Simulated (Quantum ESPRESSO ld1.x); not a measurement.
Fm XLVI, configuration [Kr] 4d10 4f9 (the NIST ground configuration). Calculated with ld1.x of Quantum ESPRESSO 7.5: Dirac Kohn-Sham, PBEsol, spin-unpolarised, spherical densities, point nucleus; open shells are shared between the two j in proportion to 2j + 1.

Normalised radial functions P(r) = r R(r) (large component), r in bohr:

| r | 4p1/2 | 4f5/2 |
|---|---|---|
| 0.0005659 | 0.0581 | 0.0000 |
| 0.000638 | 0.0638 | 0.0000 |
| 0.0007193 | 0.0700 | 0.0000 |
| 0.0008111 | 0.0770 | 0.0000 |
| 0.0009145 | 0.0848 | 0.0000 |
| 0.001031 | 0.0935 | 0.0000 |
| 0.001163 | 0.1033 | 0.0000 |
| 0.001311 | 0.1142 | 0.0000 |
| 0.001478 | 0.1265 | 0.0000 |
| 0.001666 | 0.1403 | 0.0000 |
| 0.001879 | 0.1559 | 0.0000 |
| 0.002118 | 0.1734 | 0.0000 |
| 0.002388 | 0.1932 | 0.0000 |
| 0.002693 | 0.2155 | 0.0000 |
| 0.003036 | 0.2407 | 0.0000 |
| 0.003423 | 0.2691 | 0.0000 |
| 0.00386 | 0.3010 | 0.0000 |
| 0.004352 | 0.3367 | 0.0000 |
| 0.004907 | 0.3765 | 0.0001 |
| 0.005532 | 0.4208 | 0.0001 |
| 0.006238 | 0.4696 | 0.0002 |
| 0.007033 | 0.5228 | 0.0003 |
| 0.007929 | 0.5802 | 0.0004 |
| 0.00894 | 0.6411 | 0.0006 |
| 0.01008 | 0.7044 | 0.0009 |
| 0.01137 | 0.7684 | 0.0013 |
| 0.01281 | 0.8306 | 0.0020 |
| 0.01445 | 0.8876 | 0.0030 |
| 0.01629 | 0.9351 | 0.0045 |
| 0.01837 | 0.9673 | 0.0068 |
| 0.02071 | 0.9779 | 0.0101 |
| 0.02354 | 0.9568 | 0.0153 |
| 0.02654 | 0.8983 | 0.0226 |
| 0.02992 | 0.7946 | 0.0331 |
| 0.03374 | 0.6398 | 0.0482 |
| 0.03804 | 0.4310 | 0.0694 |
| 0.04289 | 0.1700 | 0.0991 |
| 0.04836 | -0.1340 | 0.1398 |
| 0.05452 | -0.4636 | 0.1949 |
| 0.06147 | -0.7916 | 0.2678 |
| 0.06931 | -1.0819 | 0.3624 |
| 0.07815 | -1.2918 | 0.4820 |
| 0.08811 | -1.3775 | 0.6289 |
| 0.09934 | -1.3019 | 0.8036 |
| 0.112 | -1.0438 | 1.0033 |
| 0.1263 | -0.6071 | 1.2211 |
| 0.1424 | -0.0273 | 1.4454 |
| 0.1605 | 0.6292 | 1.6592 |
| 0.181 | 1.2728 | 1.8422 |
| 0.2041 | 1.8076 | 1.9720 |
| 0.2301 | 2.1528 | 2.0284 |
| 0.2595 | 2.2633 | 1.9970 |
| 0.2925 | 2.1417 | 1.8740 |
| 0.3298 | 1.8374 | 1.6682 |
| 0.3719 | 1.4301 | 1.4005 |
| 0.4193 | 1.0063 | 1.1011 |
| 0.4728 | 0.6359 | 0.8038 |
| 0.533 | 0.3576 | 0.5396 |
| 0.601 | 0.1769 | 0.3295 |
| 0.6776 | 0.0759 | 0.1806 |
| 0.764 | 0.0278 | 0.0875 |
| 0.8614 | 0.0085 | 0.0369 |
| 0.9713 | 0.0021 | 0.0133 |

4p1/2: eigenvalue -3420.1 eV, 2 radial nodes at r = 0.0459, 0.143 bohr, <r> = 0.267 bohr, 90 % of the charge inside 0.386 bohr. 4f5/2: eigenvalue -2276.8 eV, 0 radial nodes, <r> = 0.276 bohr, 90 % of the charge inside 0.415 bohr.

The run behind this took 0.73 s on one thread (processor not recorded).
